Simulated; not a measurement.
The gradient vanishes at this geometry of O(SiH3)2 (point group Cs).

```xyz
9

O     -0.0009     0.0000    -0.5277
Si     1.5679     0.0000    -0.0432
H      1.6499     0.0000     1.4339
H      2.2378    -1.2050    -0.5692
H      2.2378     1.2050    -0.5692
Si    -1.5677     0.0000    -0.0371
H     -2.4243     0.0000    -1.2368
H     -1.8503    -1.2026     0.7746
H     -1.8503     1.2026     0.7746
```
Charge 0, spin multiplicity 1.

**Question.** A frequency calculation with frozen-core MP2/def2-TZVP, restricted follows. What does it show?

**Answer.** First-order saddle, 51i cm⁻¹. Vibrational wavenumbers (cm⁻¹): 51i, 10, 93, 603, 730, 734, 753, 769, 983, 987, 990, 991, 995, 1047, 1131, 2284, 2291, 2294, 2306, 2307, 2316. The lowest imaginary mode moves mainly H4, H5, H3, H8, H9. Stepping along it and relaxing lowers the energy by 0.15 kcal/mol: the bonds are kept, in a shape that is bent, 146° (that point against this one: another conformation, H–Si–O–Si torsions 54/56/64/66/174/176° against 0/60/120/180°), and the point group is then Cs (minimum).
